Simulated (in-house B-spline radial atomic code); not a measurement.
Response of Lr³⁺ as one setting changes: the radius of a hard wall (bohr). Method: PBE0. A dash marks a strongly mixed or unbound state. A box has no continuum, so excitations may lie above minus the highest level. Computed with a B-spline radial code for spherical atoms: linear response of the closed shell [Rn] 5f14 with the functional's adiabatic kernel; scalar-relativistic (spin-free one-electron X2C), finite nucleus, no spin-orbit coupling, no double excitations, S, P, D and F terms only; shells from n = 4 respond. Only terms of natural parity with L up to 3 were computed.

Spin-orbit coupling is strong here, so these LS terms don't match observed levels.

```
radius of a hard wall (bohr)  lowest 1P (eV)  lowest 3P, Tamm-Dancoff (eV)  minus highest occupied level (eV)  α (bohr³)
                         2.5  5f → 6d 29.785                5f → 6d 25.489                             28.503      3.046
                           3  5f → 6d 22.061                5f → 6d 18.540                              36.06      4.191
                         3.5  5f → 6d 18.776                5f → 6d 15.754                              38.66      5.008
                           4  5f → 6d 17.204                5f → 6d 14.495                              39.52      5.479
                         4.5               ?                             ?                                  ?          ?
                         5.5  5f → 6d 15.882                5f → 6d 13.531                              39.87       5.83
                         6.5               ?                             ?                                  ?          ?
                           8  5f → 6d 15.755                5f → 6d 13.458                              39.87      5.846
                          10  5f → 6d 15.754                5f → 6d 13.458                              39.87      5.846
                          15  5f → 6d 15.754                5f → 6d 13.458                              39.87      5.846
```

(1) What belongs in the row for 4.5?

(2) What belongs in the row for 6.5?

## Answers

(1) lowest 1P (eV): 5f → 6d 16.429; lowest 3P, Tamm-Dancoff (eV): 5f → 6d 13.909; minus highest occupied level (eV): 39.77; α (bohr³): 5.704.

(2) lowest 1P (eV): 5f → 6d 15.775; lowest 3P, Tamm-Dancoff (eV): 5f → 6d 13.468; minus highest occupied level (eV): 39.87; α (bohr³): 5.845.

Time and hardware: 9 timed runs behind this needed 8.4 to 14 s of wall time each (median 11 s), on one thread of Arm Neoverse N1. The hosts were shared with other jobs, which can slow a run.
